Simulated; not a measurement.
Polarisabilities and homonuclear dispersion coefficients (atomic units). Code: a radial shooting solver on a logarithmic mesh with Libxc functionals. Model: non-relativistic Kohn-Sham, LDA (Slater exchange, Perdew-Wang correlation), spin-polarised, spherical densities, point nucleus. Response by self-consistent Sternheimer equations with the Hartree and adiabatic LDA kernel. For heavy and open-shell atoms this level of theory can miss by tens of per cent. "Uncoupled" leaves out the induced potential. Quadrupole and octupole values are given only where no p, d or f shell is open. The Sternheimer factor gamma scales a distant field gradient at the nucleus by 1 - gamma.

species,configuration,alpha1 (bohr^3),"alpha1, uncoupled",alpha2 (bohr^5),alpha3 (bohr^7),C6,C8,Sternheimer gamma,recommended alpha1
Cd,[Kr] 4d10 5s2,52.80,100.4,527.6,9450,481.0,26610,-20.6,46 +/- 2
In+,[Kr] 4d10 5s2,26.33,51.27,149.1,1544,181.4,5983,-17.7,-
Sn2+,[Kr] 4d10 5s2,16.55,32.05,65.09,478.6,92.87,2196,-15.8,-
Sb3+,[Kr] 4d10 5s2,11.56,22.14,34.60,197.2,54.82,1009,-14.4,-
Te4+,[Kr] 4d10 5s2,8.583,16.25,20.62,95.82,35.23,529.6,-13.2,-
I5+,[Kr] 4d10 5s2,6.641,12.45,13.25,51.99,23.97,303.5,-12.3,-
Xe6+,[Kr] 4d10 5s2,5.293,9.826,8.981,30.58,17.01,185.3,-11.4,-
Cs7+,[Kr] 4d10 5s2,4.315,7.943,6.340,19.20,12.47,118.8,-10.7,-
Ba8+,[Kr] 4d10 5s2,3.582,6.543,4.619,12.77,9.376,79.10,-9.99,-

Recommended values: Schwerdtfeger and Nagle, table of static dipole polarisabilities (2023 update), measured or computed.

Beside tabulated values, note that relativity, absent from the non-relativistic runs, is large for the heavy elements.

Time and hardware: 9 timed runs behind this took 2 to 8 s of wall time each (median 3.2 s), on one thread (processor not recorded).
